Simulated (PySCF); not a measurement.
Ga(SMe2)Et3: computed shieldings and shifts

Ga(SMe2)Et3, C8H21GaS, point group C1.

Geometry:
```csv
atom,x (Å),y (Å),z (Å)
Ga1,-0.033,0.113,-0.634
S2,-0.041,-0.043,1.931
C3,1.274,1.118,2.347
C4,0.779,-1.621,2.216
H5,2.173,0.916,1.749
H6,1.502,1.070,3.421
H7,0.896,2.120,2.101
H8,1.695,-1.700,1.614
H9,1.008,-1.745,3.284
H10,0.075,-2.403,1.902
C11,1.931,-0.037,-1.019
C12,2.192,-0.352,-2.492
H13,2.384,-0.827,-0.393
H14,2.443,0.902,-0.743
H15,3.267,-0.440,-2.731
H16,1.719,-1.301,-2.795
H17,1.785,0.429,-3.156
C18,-0.838,1.942,-0.761
C19,-2.084,2.214,0.076
H20,-1.064,2.111,-1.830
H21,-0.048,2.677,-0.521
H22,-2.471,3.240,-0.055
H23,-2.906,1.526,-0.177
H24,-1.896,2.081,1.155
C25,-1.108,-1.539,-0.972
C26,-2.491,-1.597,-0.331
H27,-0.502,-2.410,-0.661
H28,-1.198,-1.643,-2.069
H29,-3.023,-2.542,-0.539
H30,-2.444,-1.492,0.767
H31,-3.138,-0.780,-0.689
```

GIAO calculations in PySCF on the PBE0-D3(BJ)/def2-SVP structure: isolated species, non-relativistic, equivalent atoms averaged; basis pcSseg-1 (pcSseg-2 on Ga).

Problem. Give the isotropic shieldings (ppm) with B3LYP, PBE, PBE0.

Solution. 
```csv
atoms,environment,B3LYP,PBE,PBE0
Ga1,"Ga bonded to 3 C, S",1293,1252,1328
S2,"sulfur bonded to 2 C, Ga",555,551,587
C3/C4,"carbon bonded to S, 3 H",158.3,158.9,164.4
C12/C19/C26,"carbon bonded to C, 3 H",164.9,165.6,170.9
C11/C18/C25,"carbon bonded to C, Ga, 2 H",173.0,172.7,180.2
H5/H6/H7/H8/H9/H10,hydrogen on a carbon bonded to S,29.37,29.18,29.27
H15/H16/H17/H22/H23/H24/H29/H30/H31,hydrogen on a carbon bonded to C,30.22,30.00,30.14
H13/H14/H20/H21/H27/H28,"hydrogen on a carbon bonded to C, Ga",31.12,30.79,31.06
HOMO–LUMO gap (eV),–,6.23,4.53,6.68
```

Problem. And the chemical shifts, against references computed in the same way?

Solution. 
| atoms | nucleus, reference | B3LYP | PBE | PBE0 |
| --- | --- | --- | --- | --- |
| Ga1 | 71Ga, [Ga(H2O)6]3+ | 506 | 495 | 489 |
| S2 | 33S, CS2 | -70 | -60 | -91 |
| C3/C4 | 13C, TMS | 20.9 | 21.1 | 20.1 |
| C12/C19/C26 | 13C, TMS | 14.3 | 14.4 | 13.5 |
| C11/C18/C25 | 13C, TMS | 6.2 | 7.3 | 4.3 |
| H5/H6/H7/H8/H9/H10 | 1H, TMS | 2.01 | 2.02 | 1.99 |
| H15/H16/H17/H22/H23/H24/H29/H30/H31 | 1H, TMS | 1.16 | 1.19 | 1.13 |
| H13/H14/H20/H21/H27/H28 | 1H, TMS | 0.26 | 0.40 | 0.20 |

Problem. Which part of the shielding of Ga1 depends on the functional?

Solution. Diamagnetic: B3LYP 2648, PBE 2648, PBE0 2648 ppm; paramagnetic: B3LYP -1355, PBE -1396, PBE0 -1320 ppm. The diamagnetic part, set mainly by inner electrons, hardly moves; the paramagnetic part goes with low-lying magnetically allowed excitations and carries the spread.

Relativistic effects, spin–orbit coupling among them, are left out; they matter for Ga and for the light atoms bonded to it.

Wall-clock times with 31 atoms in the input: B3LYP/pcSseg-1 Ga:pcSseg-2 NMR shielding, 54 s; PBE/pcSseg-1 Ga:pcSseg-2 NMR shielding, 60 s; PBE0/pcSseg-1 Ga:pcSseg-2 NMR shielding, 68 s. They ran on 2 threads of Intel Xeon 6975P-C. Each time covers all that its run computed. The hosts were shared with other jobs, which can slow a run.
